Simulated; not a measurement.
Species: CH₃BI, charge 0, doublet. CH3BI (SMILES C[B]I, doublet).
B3LYP-D3(BJ)/def2-TZVP minimum from the program:
```
C
H 1 1.0915
H 1 1.0940 2 109.52
H 1 1.0988 2 106.95 3 115.53
B 1 1.5427 2 112.95 4 117.19
I 5 2.1165 1 127.22 2 159.59
```
Charge 0, spin multiplicity 2.

Total energies in hartree. Radicals and triplets start from unrestricted determinants; spin-orbit coupling is neglected. Correlated methods leave the cores frozen (noble-gas shells, and filled d and f shells in the p block). Past Kr the def2 sets carry scalar-relativistic core potentials. Where a partner has so few electrons that a lower coupled-cluster level is exact, that level stands in. Spin-orbit terms, left out, reach several kcal/mol for Br and I, and more for heavier atoms.

```tsv
species	HF/def2-TZVPP	CCSD(T)/def2-TZVPP	HF/def2-QZVPP	CCSD(T)/def2-QZVPP	CCSD(T)/def2-SVP	CCSDT(Q)/def2-SVP
1: CH3BI (SMILES C[B]I, doublet)	-360.95358	-361.39480	-360.95761	-361.43280	-361.22060	-361.22227
2: B (doublet)	-24.53233	-24.59791	-24.53309	-24.60074	-24.55830	-24.55864
3: I (doublet)	-296.65857	-296.79430	-296.65973	-296.81374	-296.74085	-296.74112
4: C (triplet)	-37.69248	-37.78103	-37.69363	-37.78651	-37.71541	-37.71574
5: H (doublet)	-0.49981	-0.49981	-0.49998	-0.49998	-0.49928	-0.49928
```

### Question
Work out the atomisation energy (electronic, to ground-state atoms) in kcal/mol: take Hartree-Fock from def2-QZVPP, extrapolate the CCSD(T) correlation energy as X^-3 (X = 3, 4), and add CCSDT(Q) - CCSD(T) in def2-SVP. 1 hartree = 627.51 kcal/mol.

### Answer

Species 1: correlation (64·(-0.47519) - 27·(-0.44122))/37 = -0.49998; step -0.00167; E1 = -360.95761 + (-0.49998) + (-0.00167) = -361.45926
Species 2: correlation (64·(-0.06765) - 27·(-0.06558))/37 = -0.06916; step -0.00034; E2 = -24.53309 + (-0.06916) + (-0.00034) = -24.60259
Species 3: correlation (64·(-0.15401) - 27·(-0.13573))/37 = -0.16735; step -0.00027; E3 = -296.65973 + (-0.16735) + (-0.00027) = -296.82735
Species 4: correlation (64·(-0.09288) - 27·(-0.08855))/37 = -0.09604; step -0.00033; E4 = -37.69363 + (-0.09604) + (-0.00033) = -37.79000
Species 5: correlation (64·(0.00000) - 27·(0.00000))/37 = 0.00000; step +0.00000; E5 = -0.49998 + (0.00000) + (+0.00000) = -0.49998
-1·E1 +1·E2 +1·E3 +1·E4 +3·E5 = 0.73938 hartree = 464.0 kcal/mol.
